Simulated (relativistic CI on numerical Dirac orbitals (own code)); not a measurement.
Fl⁴⁴⁺: computed level list

Method of calculation: Dirac-Coulomb-Breit CI, orbitals from a KLI potential per configuration, a model potential for QED, unscaled Slater integrals (own radial code, finite nucleus).

Configuration list (outside the closed core [Kr] 4d10 4f14): 5s2 5p6 5d2, 5s2 5p6 5d 5f, 5s2 5p5 5d3, 5s2 5p6 5d 5g, 5s2 5p6 5d 6s, 5s2 5p5 5d2 5f, 5s 5p6 5d3, 5s2 5p6 5f 6s, 5s2 5p5 5d2 5g, 5s2 5p6 5d 6p, 5s 5p6 5d2 5f, 5s2 5p6 5f 5g, 5s2 5p6 5f2, 5s2 5p5 5f3, 5s2 5p6 6s2, 5s2 5p5 5f 6s2. Double excitations out of closed p, d and f shells are left out; levels of such configurations are missing from the list, as are those of other unlisted configurations, and high levels can miss mixing partners. These lack a partner that the ground configuration has and come out too high: 5s2 5p5 5d2 5g, 5s 5p6 5d2 5f.

The lowest level is 5s2 5p6 5d2 3F_2, with 70 % of that term; Hund's rules for 5s2 5p6 5d2 give 3F with J = 2, in agreement.

```csv
No.,Configuration,Term,J,E (cm⁻¹),%,Landé g,jj configuration (%)
1,5s2 5p6 5d2,3F,2,0,70,0.778,5d3/2^2 (99)
2,5s2 5p6 5d2,3P,0,64225,66,,5d3/2^2 (99)
3,5s2 5p6 5d2,3F,3,360860,100,1.079,5d3/2 5d5/2 (100)
4,5s2 5p6 5d2,3P,2,388425,50,1.169,5d3/2 5d5/2 (99)
5,5s2 5p6 5d2,3P,1,398672,100,1.497,5d3/2 5d5/2 (100)
6,5s2 5p6 5d2,1G,4,400532,75,1.057,5d3/2 5d5/2 (99)
7,5s2 5p6 5d2,3F,4,744271,75,1.183,5d5/2^2 (99)
8,5s2 5p6 5d2,1D,2,766957,47,1.204,5d5/2^2 (99)
9,5s2 5p6 5d2,1S,0,835293,66,,5d5/2^2 (99)
10,5s2 5p5 5d3,3D°,2,1405379,28,1.094,5p3/2^3 5d3/2^3 (98)
11,5s2 5p5 5d3,5D°,1,1425001,25,1.031,5p3/2^3 5d3/2^3 (96)
12,5s2 5p5 5d3,3P°,0,1429560,49,,5p3/2^3 5d3/2^3 (99)
13,5s2 5p5 5d3,3F°,3,1441874,26,1.066,5p3/2^3 5d3/2^3 (99)
14,5s2 5p5 5d3,5F°,3,1732615,37,1.277,5p3/2^3 5d3/2^2 5d5/2 (98)
15,5s2 5p5 5d3,5S°,2,1751040,26,1.514,5p3/2^3 5d3/2^2 5d5/2 (98)
16,5s2 5p5 5d3,5G°,4,1753658,30,1.189,5p3/2^3 5d3/2^2 5d5/2 (99)
17,5s2 5p5 5d3,5D°,2,1771090,37,1.100,5p3/2^3 5d3/2^2 5d5/2 (97)
18,5s2 5p5 5d3,5D°,1,1773257,41,1.013,5p3/2^3 5d3/2^2 5d5/2 (99)
19,5s2 5p5 5d3,5D°,0,1781569,40,,5p3/2^3 5d3/2^2 5d5/2 (97)
20,5s2 5p5 5d3,3G°,5,1781797,33,1.143,5p3/2^3 5d3/2^2 5d5/2 (98)
21,5s2 5p5 5d3,3G°,3,1784563,44,1.028,5p3/2^3 5d3/2^2 5d5/2 (98)
22,5s2 5p5 5d3,3F°,4,1784756,29,1.084,5p3/2^3 5d3/2^2 5d5/2 (98)
23,5s2 5p5 5d3,3H°,6,1786361,42,1.109,5p3/2^3 5d3/2^2 5d5/2 (99)
24,5s2 5p5 5d3,3G°,4,1809462,33,1.097,5p3/2^3 5d3/2^2 5d5/2 (99)
25,5s2 5p5 5d3,3D°,2,1813172,33,1.205,5p3/2^3 5d3/2^2 5d5/2 (98)
26,5s2 5p5 5d3,3S°,1,1813360,32,1.616,5p3/2^3 5d3/2^2 5d5/2 (98)
27,5s2 5p5 5d3,3G°,3,1819622,27,1.141,5p3/2^3 5d3/2^2 5d5/2 (97)
28,5s2 5p5 5d3,1H°,5,1840905,31,1.071,5p3/2^3 5d3/2^2 5d5/2 (99)
29,5s2 5p5 5d3,3F°,4,1863091,40,1.196,5p3/2^3 5d3/2^2 5d5/2 (98)
30,5s2 5p5 5d3,3P°,2,1874548,32,1.229,5p3/2^3 5d3/2^2 5d5/2 (98)
31,5s2 5p5 5d3,3G°,3,1884060,50,0.872,5p3/2^3 5d3/2^2 5d5/2 (79)
32,5s2 5p5 5d3,3D°,3,1910759,43,1.215,5p3/2^3 5d3/2^2 5d5/2 (96)
33,5s2 5p5 5d3,3F°,2,1920400,43,0.837,5p3/2^3 5d3/2^2 5d5/2 (82)
34,5s2 5p5 5d3,3D°,1,1958369,40,0.781,5p3/2^3 5d3/2^2 5d5/2 (97)
35,5s2 5p5 5d3,3D°,1,1975344,37,0.895,5p3/2^3 5d3/2^2 5d5/2 (77)
36,5s2 5p5 5d3,5F°,4,2098662,28,1.264,5p3/2^3 5d3/2 5d5/2^2 (98)
37,5s2 5p5 5d3,3D°,2,2114526,28,1.289,5p3/2^3 5d3/2 5d5/2^2 (96)
38,5s2 5p5 5d3,5G°,5,2118411,45,1.220,5p3/2^3 5d3/2 5d5/2^2 (97)
39,5s2 5p6 5d 5f,3H°,4,2118750,77,0.848,5d3/2 5f5/2 (95)
40,5s2 5p5 5d3,5G°,6,2134883,49,1.184,5p3/2^3 5d3/2 5d5/2^2 (99)
41,5s2 5p5 5d3,5D°,3,2142867,21,1.190,5p3/2^3 5d3/2 5d5/2^2 (87)
42,5s2 5p5 5d3,3D°,2,2144589,33,1.269,5p3/2^3 5d3/2 5d5/2^2 (92)
43,5s2 5p5 5d3,3G°,4,2146877,36,1.126,5p3/2^3 5d3/2 5d5/2^2 (80)
44,5s2 5p5 5d3,3P°,1,2150963,62,1.485,5p3/2^3 5d3/2 5d5/2^2 (98)
45,5s2 5p5 5d3,3I°,7,2157322,100,1.138,5p3/2^3 5d3/2 5d5/2^2 (100)
46,5s2 5p5 5d3,3F°,4,2158085,42,1.191,5p3/2^3 5d3/2 5d5/2^2 (91)
47,5s2 5p5 5d3,3G°,5,2158114,38,1.151,5p3/2^3 5d3/2 5d5/2^2 (95)
48,5s2 5p5 5d3,3D°,3,2162677,49,1.209,5p3/2^3 5d3/2 5d5/2^2 (93)
49,5s2 5p5 5d3,3G°,5,2174198,52,1.131,5p3/2^3 5d3/2 5d5/2^2 (86)
50,5s2 5p5 5d3,3F°,3,2182668,33,1.261,5p3/2^3 5d3/2 5d5/2^2 (97)
51,5s2 5p5 5d3,1G°,4,2188845,38,1.157,5p3/2^3 5d3/2 5d5/2^2 (99)
52,5s2 5p5 5d3,3H°,6,2196517,69,1.112,5p3/2^3 5d3/2 5d5/2^2 (100)
53,5s2 5p5 5d3,3D°,1,2196865,56,0.810,5p3/2^3 5d3/2 5d5/2^2 (99)
54,5s2 5p5 5d3,3P°,0,2201485,78,,5p3/2^3 5d3/2 5d5/2^2 (98)
55,5s2 5p6 5d 5f,3F°,2,2204180,37,0.854,5d3/2 5f5/2 (70)
56,5s2 5p5 5d3,1D°,2,2215140,35,0.972,5p3/2^3 5d3/2 5d5/2^2 (86)
57,5s2 5p5 5d3,5P°,3,2220530,22,1.198,5p3/2^3 5d3/2 5d5/2^2 (81)
58,5s2 5p5 5d3,3P°,2,2236921,23,1.315,5p3/2^3 5d3/2 5d5/2^2 (70)
59,5s2 5p5 5d3,3F°,4,2241416,48,1.149,5p3/2^3 5d3/2 5d5/2^2 (92)
60,5s2 5p5 5d3,3G°,5,2249743,39,1.089,5p3/2^3 5d3/2 5d5/2^2 (80)
61,5s2 5p5 5d3,3P°,1,2269795,37,1.107,5p3/2^3 5d3/2 5d5/2^2 (97)
62,5s2 5p5 5d3,3F°,3,2282148,37,1.076,5p3/2^3 5d3/2 5d5/2^2 (90)
63,5s2 5p5 5d3,3D°,2,2293705,39,1.040,5p3/2^3 5d3/2 5d5/2^2 (84)
64,5s2 5p5 5d3,3F°,3,2295725,31,1.013,5p3/2^3 5d3/2 5d5/2^2 (65)
65,5s2 5p5 5d3,3D°,2,2300299,44,1.067,5p3/2^3 5d3/2 5d5/2^2 (96)
66,5s2 5p6 5d 5f,1G°,4,2300982,25,1.023,5p3/2^3 5d3/2 5d5/2^2 (40)
67,5s2 5p5 5d3,3P°,1,2310724,36,1.057,5p3/2^3 5d3/2 5d5/2^2 (53)
68,5s2 5p5 5d3,3P°,0,2318543,71,,5p3/2^3 5d3/2 5d5/2^2 (82)
69,5s2 5p6 5d 5f,3G°,3,2322374,35,0.886,5d3/2 5f5/2 (58)
70,5s2 5p5 5d3,3D°,1,2323691,30,1.081,5p3/2^3 5d3/2 5d5/2^2 (45)
```

Energies count from the lowest computed level; ° marks odd parity. Filled j subshells are mostly left out of the jj labels.

The mean weight of the leading LS term, summed over parents, in these 70 levels is 44 %, and that of the leading jj configuration (from the same eigenvectors) 91 %, so jj coupling describes them better and the LS labels are nominal.

At this charge energies of transitions that change n are usually good to better than 1 %, and those within a shell (Δn = 0) to a few per cent.

LS names give the leading component of a level, which can be under half, so a name can repeat, a term be missing and a line seem to break the LS rules.

The calculation behind this took 2.9 s on one thread of Arm Neoverse N1. The host was shared with other jobs, which can slow a run.
